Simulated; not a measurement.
Consider the substitution at a C–B bond: `CBN(C)C` + `C[CH2][Ge][OH]` → `C[CH2][Ge][O]C` + `BN(C)C`.

Computed with an electronic-structure code on PBE0-D4/def2-TZVP structures; ΔE is electronic, products minus reactants. CBS: MP2 limit from def2 TZ/QZ plus the TZ coupled-cluster correction, frozen cores. For Ge outer-core shells are correlated without core-valence functions, which leaves a few kJ/mol of doubt a bond. Scalar relativity is left out up to krypton. Each species was taken in one conformer, which may not be the lowest.

`CBN(C)C`:

```xyz
15

C    -0.924    1.227    1.521
B    -0.878   -0.048    0.605
N     0.118   -0.345   -0.325
C     0.085   -1.543   -1.132
C     1.277    0.469   -0.602
H    -1.861    1.768    1.347
H    -0.960    0.919    2.573
H    -0.104    1.939    1.412
H    -1.766   -0.856    0.692
H    -0.801   -2.126   -0.892
H     0.974   -2.161   -0.953
H     0.066   -1.295   -2.201
H     1.280    1.363    0.017
H     2.201   -0.089   -0.408
H     1.295    0.777   -1.655
```

`C[CH2][Ge][OH]`:

Cartesian coordinates in Å:
```
C 0.615 0.379 0.678
C 0.410 -0.817 -0.235
Ge -1.218 -0.854 -1.420
O -1.973 0.697 -0.946
H -0.210 0.494 1.388
H 1.529 0.294 1.274
H 0.698 1.313 0.112
H 0.372 -1.751 0.341
H 1.265 -0.946 -0.913
H -1.488 1.192 -0.278
```

`C[CH2][Ge][O]C`:

Cartesian coordinates in Å:
```
C 0.817 -0.661 -1.554
C -0.689 -0.788 -1.397
Ge -1.535 -0.078 0.263
O -0.017 0.503 1.013
C -0.008 1.128 2.272
H 1.345 -1.171 -0.746
H 1.161 -1.087 -2.501
H 1.133 0.383 -1.521
H -1.220 -0.295 -2.223
H -1.011 -1.838 -1.457
H -1.011 1.208 2.711
H 0.409 2.136 2.179
H 0.625 0.560 2.961
```

`BN(C)C`:

```xyz
12

B    -1.339   -0.140   -0.826
N    -0.165   -0.017   -0.102
C     0.009   -0.555    1.228
C     1.010    0.661   -0.599
H    -1.396    0.337   -1.923
H    -2.265   -0.720   -0.336
H     0.833   -1.278    1.252
H    -0.904   -1.052    1.549
H     0.248    0.241    1.943
H     1.867   -0.021   -0.638
H     0.820    1.045   -1.600
H     1.283    1.498    0.054
```

```json
{"level": "HF/def2-SVP", "ΔE (eV)": "0.70"}
{"level": "CCSD/CBS(def2)", "ΔE (eV)": "0.93"}
```

Problem. What does CCSD(T)/CBS give? (An estimate is asked.)

Solution. The calculation gave: +0.93 eV. The listed levels differ from it by -0.23, 0.00 eV.

Largest T1 diagnostic among the species: 0.014.

Leaving LDA and LC-ωPBE aside and taking each functional with its dispersion term where it has one, the values, not all of them listed here, spread over 0.13 eV, from BLYP-D4 to B97M-V. LDA lies +0.07 eV from PBE without D4. In def2-TZVPP, CCSD(T) changes the Hartree–Fock value by +0.13 eV (the triples alone add +0.00 eV) and MP2 changes it by +0.17 eV.

CCSD(T)/CBS has its own doubt, a few kJ/mol and more with outer-core shells, so smaller differences from it don't rank the levels.

Wall-clock times of runs on species here (10 to 15 atoms): BLYP-D4/def2-TZVPP single point (4 runs), 1.1 to 8.5 s each on 2 to 4 threads, plus one NVIDIA H100 GPU for one of the runs; CCSD(T)/def2-SVP single point (4 runs), 3 to 18 s each on 2 to 4 threads, plus one NVIDIA H100 GPU for one of the runs; CCSD(T)/def2-TZVPP single point (4 runs), 10 s to 3.8 min each on 2 to 4 threads, plus one NVIDIA H100 GPU for 2 of the runs; PBE0-D4/def2-TZVP vibrational analysis (4 runs), 66 s to 5 min each on 2 to 4 threads, plus one NVIDIA H100 GPU for 2 of the runs. They ran on AMD EPYC 7R13 or Intel Xeon 6975P-C (where recorded). Some hosts and some GPUs were shared, so the times are rough. The program was a development build.
